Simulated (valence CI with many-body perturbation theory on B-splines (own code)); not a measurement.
The numbers below are computed, except where a source is named.
**Pb¹⁰⁺: what the settings do**

Level of theory: relativistic CI+MBPT: four valence electrons over a frozen Dirac-Fock core [Xe] 4f14, radial functions for each j: 6 s, 6 p, 5 d, 5 f, 1 g, with the one-electron correlation potential Σ1 (screened to all orders), the two-electron term Σ2, the three-electron term Σ3, Breit, model QED; selected single and double excitations, second order for the rest, scaled by the run's own slope (own B-spline code, finite nucleus).

No measured spectrum was set against this ion. As an estimate, terms of the open shell hold to 2 to 4 % of their energy, and close levels can change places. Only levels of the ground parity were solved; by the run's estimate the other parity begins above the list, which can be wrong where configurations are misplaced.

The reference run has the lowest level (5d3/2^4) J=0 and an ionisation energy of 183.031 eV. Its largest variational space holds 9998 state functions.

Levels are named by their leading jj configuration (3d3/2^4 stands for four electrons in 3d with j = 3/2), which in mixed levels can hold well under half, so a name can repeat and another be missing. Letters in brackets count levels of one name in rising energy.

Changed runs:
A. correlating orbitals by l 3 3 3 3 1 → 4 4 3 0 0
B. box radius (bohr) 12.265 → 7.34; three-electron term on → off
C. highest l with Σ1, explicit Σ2 and valence Breit (higher l get mean screening factors) 3 → 0
D. box radius (bohr) 12.265 → 1.47 (bad on purpose)

Excitation energies of the reference run in cm⁻¹, and shifts in cm⁻¹:

```
                    Level  Reference       A       B       C        D
      (5d3/2^3 5d5/2) J=1      17438    -403    -153    -726   +19020
      (5d3/2^3 5d5/2) J=2      28214    -363    -129    -878         
      (5d3/2^3 5d5/2) J=4      33595    +228     +59     -56         
      (5d3/2^3 5d5/2) J=3      34004    -138     -49    -731         
    (5d3/2^2 5d5/2^2) J=0      48770     -52    +107   -2323         
(5d3/2^2 5d5/2^2) J=4 [a]      51081     -33     -48    -691         
(5d3/2^2 5d5/2^2) J=3 [a]      55030    +413    +135    -469         
(5d3/2^2 5d5/2^2) J=2 [a]      55462    +740     +19   -1146         
    (5d3/2^2 5d5/2^2) J=5      59922    +426     +50    +193         
    (5d3/2^2 5d5/2^2) J=1      62069    +517     -17   -2156         
    (5d3/2^2 5d5/2^2) J=6      64134    +572    +9.4    +593         
(5d3/2^2 5d5/2^2) J=4 [b]      68902    +691    +363    -383         
   Ionisation energy (eV)    183.031  -0.144  -0.006  +0.321  -56.236
```

A blank means that the level has no clear partner in that run.

Time and hardware: 5 timed runs behind this took 37 to 71 s of wall time each (median 58 s), on one thread of Intel Xeon Platinum 8375C (Ice Lake). The hosts were shared with other jobs.
